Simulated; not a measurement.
Calculated with an electronic-structure code (gas phase, PBE0-D4/def2-TZVP geometries, no zero-point term in ΔE). CCSD(T)/CBS adds triple-zeta CCSD(T) − MP2 to the extrapolated MP2 energy (def2 sets, frozen cores). DFT in def2-TZVPP. B3LYP here is the variant with VWN-RPA as its local correlation; programs differ in this. HSE06 is defined as in plane-wave codes. For Br, Ga outer-core shells are correlated without core-valence functions, which leaves a few kJ/mol of doubt a bond. Scalar relativity is left out up to krypton. One conformer a species, not always the lowest.

Reaction (ligand exchange at a Ga–C bond): `C=C[CH2][GaH][Cl]` + HBr → `[Cl][GaH][Br]` + `C=CC`

```csv
level,ΔE (kJ/mol),difference from CCSD(T)/CBS
PBE-D4,-128.1,3.4
revPBE-D4,-124.9,6.6
BLYP-D4,-128.6,2.9
r2SCAN-D4,-135.9,-4.4
PBE0-D4,-134.8,-3.3
B3LYP-D4,-135.0,-3.5
r2SCANh-D4,-137.7,-6.2
r2SCAN0-D4,-140.3,-8.8
HSE06-D4,-135.1,-3.6
BHLYP-D4,-145.0,-13.5
CAM-B3LYP-D4,-136.8,-5.3
ωB97X-V,-138.2,-6.7
ωB97M-V,-136.6,-5.1
PBE-QIDH,-139.6,-8.1
PBE,-133.2,-1.7
revPBE,-136.5,-5.0
BLYP,-138.9,-7.4
r2SCAN,-137.6,-6.1
PBE0,-139.4,-7.9
B3LYP,-143.0,-11.5
r2SCANh,-139.5,-8.0
r2SCAN0,-142.3,-10.8
HSE06,-139.5,-8.0
BHLYP,-150.9,-19.4
CAM-B3LYP,-141.7,-10.2
LC-ωPBE,-137.7,-6.2
RPA@PBE/def2-TZVPP,-126.6,4.9
HF/def2-SVP,-163.8,-32.3
MP2/def2-SVP,-140.3,-8.8
CCSD/def2-SVP,-143.5,-12.0
CCSD(T)/def2-SVP,-140.4,-8.9
HF/def2-TZVPP,-166.7,-35.2
MP2/def2-TZVPP,-131.3,0.2
SCS-MP2/def2-TZVPP,-135.5,-4.0
CCSD/def2-TZVPP,-136.2,-4.7
CCSD(T)/def2-TZVPP,-132.3,-0.8
HF/def2-QZVPP,-166.4,-34.9
SCS-MP2/def2-QZVPP,-135.3,-3.8
HF/CBS(def2),-166.4,-34.9
MP2/CBS(def2),-130.6,0.9
CCSD(T)/CBS,-131.5,0
```

Largest T1 diagnostic among the species: 0.012.

The D4 term adds +8.0 kJ/mol with B3LYP and +4.7 kJ/mol with PBE0; it sums over pairs of atoms, weighted by their polarisabilities, and B3LYP, whose exchange is more repulsive, gets the larger term. Leaving LDA and LC-ωPBE aside and taking each functional with its dispersion term where it has one, the values spread over 20.1 kJ/mol, from BHLYP-D4 to revPBE-D4. LDA lies +10.5 kJ/mol from PBE without D4.

CCSD(T)/CBS has its own doubt, a few kJ/mol and more with outer-core shells, so smaller differences from it don't rank the levels.

Wall-clock times of runs on species here (2 to 11 atoms): BLYP-D4/def2-TZVPP single point (4 runs), 0.44 to 2.9 s each on 2 to 4 threads; BHLYP-D4/def2-TZVPP single point (4 runs), 0.4 to 4.9 s each on 2 to 4 threads; LC-wPBE/def2-TZVPP single point (2 runs), 0.55 to 3.9 s each on 2 to 4 threads; r2SCAN0-D4/def2-TZVPP single point (4 runs), 0.9 to 8 s each on 2 to 4 threads; CCSD(T)/def2-QZVPP single point, 6.5 s on 2 threads; PBE0-D4/def2-TZVP vibrational analysis (4 runs), 3.5 s to 3.9 min each on 2 to 4 threads. They ran on AMD EPYC 7R13 or Arm Neoverse V1 (where recorded). Some hosts were shared, and the program was a development build.
